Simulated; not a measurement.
Reactions of BBrH4O2Si (`OB(Br)O[SiH3]`).

Computed with an electronic-structure code on PBE0-D4/def2-TZVP structures; ΔE is electronic, products minus reactants. CCSD(T)/CBS adds triple-zeta CCSD(T) − MP2 to the extrapolated MP2 energy (def2 sets, frozen cores). This one scheme is used for every species. Functionals use def2-TZVPP. B3LYP here is the variant with VWN-RPA as its local correlation; programs differ in this. For Br, Se outer-core shells are correlated without core-valence functions, which leaves a few kJ/mol of doubt a bond. Scalar relativity is left out up to krypton. Each species was taken in one conformer, which may not be the lowest.

```csv
reaction,CCSD(T)/CBS(def2) (kJ/mol)
`OB(Br)O[SiH3]` + H–F → `OB(F)O[SiH3]` + HBr,-58
`OB(Br)O[SiH3]` + `N=C(N)[SeH]` → `N=C(N)[Se][SiH3]` + `OB(O)Br`,?
`OB(Br)O[SiH3]` + NH₃ → `NB(Br)O[SiH3]` + H₂O,13
`OB(Br)O[SiH3]` + HCl → `OB(Cl)O[SiH3]` + HBr,-4
`OB(Br)O[SiH3]` + `N[Si](O)([SiH3])O[SiH3]` → `NB(Br)O[SiH3]` + `O[Si](O)([SiH3])O[SiH3]`,-31
```

Task: Fill in the missing values. (Estimate.)

Result: The calculation gave: `OB(Br)O[SiH3]` + `N=C(N)[SeH]` → `N=C(N)[Se][SiH3]` + `OB(O)Br`: +27.7 kJ/mol.

Largest T1 diagnostic: 0.013, for `O[Si](O)([SiH3])O[SiH3]`.

Wall-clock times of runs on species here: PBE0-D4/def2-TZVP vibrational analysis (11 runs), 0.8 s to 4.2 min each. They ran on 2 to 4 threads of various AMD EPYC, Arm Neoverse and Intel Xeon processors (where recorded), plus one NVIDIA H100 GPU for one of the runs. Some shared hosts and GPUs; development build.
